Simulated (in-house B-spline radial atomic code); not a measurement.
Atomic self-consistent-field run: Cd⁸⁺. Level of theory: scalar-relativistic (X2C) r2SCAN0, spin-polarised, spherical fractional occupations, Fermi nucleus of rms radius 4.6087 fm; calculated with a B-spline radial code for spherical atoms.

Command:
```bash
python run_scf.py task.json out
```
Settings (nuclear radius in fm, mass in u):
```
Z                48
configuration    [Kr] 4d4
hamiltonian      x2c
method           r2scan0
spin_polarised   True
nucleus          fermi
rms_radius       4.6087
atomic_mass      113.90336
speed_of_light   137.035999084
```

Output (hartree, bohr):
```
 radial grid: 65 intervals, B-splines of order 8, outer radius 11.954 bohr

 iter        energy (Eh)    residual
    1       -5575.117567    1.07e-01
    2       -5575.125900    2.06e-03
    3       -5575.125908    1.03e-03
    4       -5575.125910    5.28e-04
    5       -5575.125910    4.81e-05
    6       -5575.125910    6.34e-06
    7       -5575.125910    1.58e-06
    8       -5575.125910    1.06e-07

 total energy                     -5575.12591
 kinetic                            5847.7481
 electron-nucleus                 -13313.9624
 Hartree                            2042.0995
 exact exchange                      -37.1435
 exchange-correlation               -113.8676

 orbital      occ     eigenvalue          <r>       <r^2>       <1/r>       r_max
 1s up      1.000      -983.2768    0.0298415  0.00121499     52.7636     0.01902
 1s down    1.000      -983.2773    0.0298414  0.00121498     52.7636     0.01902
 2s up      1.000      -151.9136     0.131079   0.0203269     11.9466      0.1111
 2s down    1.000      -151.8432     0.131054   0.0203193     11.9496       0.111
 2p up      3.000      -136.7984      0.11463   0.0160628     11.1571     0.08875
 2p down    3.000      -136.7411     0.114598   0.0160535     11.1599     0.08873
 3s up      1.000       -33.1977     0.356549    0.145542     4.17265      0.3231
 3s down    1.000       -33.1762     0.356492    0.145433     4.17083      0.3232
 3p up      3.000       -28.1754      0.35543    0.146754     3.90385      0.3164
 3p down    3.000       -28.1461     0.355314    0.146568     3.90243      0.3166
 3d up      5.000       -20.3242     0.333335    0.132078     3.65351      0.2656
 3d down    5.000       -20.2600     0.333529    0.132137     3.64996       0.266
 4s up      1.000        -9.3142     0.848792    0.810107     1.64155      0.7853
 4s down    1.000        -9.0576     0.846883    0.807304     1.64873      0.7822
 4p up      3.000        -7.7292      0.90225    0.920774     1.50344      0.8259
 4p down    3.000        -7.4467     0.901333    0.920038     1.50746       0.823
 4d up      4.000        -5.2928      1.01886     1.19045     1.28443      0.9046
```


Caution: exact exchange at fractional occupations of open shells leaves self-interaction of up to several eV.

One-electron X2C: radii and densities carry no picture-change correction, so inner-shell <1/r> comes out high (for 1s by about 2 % at Z = 33, 5 % at 54, 10 % at 75, 30 % at 118) and <r> low.

Run time: the run behind this took 0.32 s of wall time on one thread (processor not recorded).
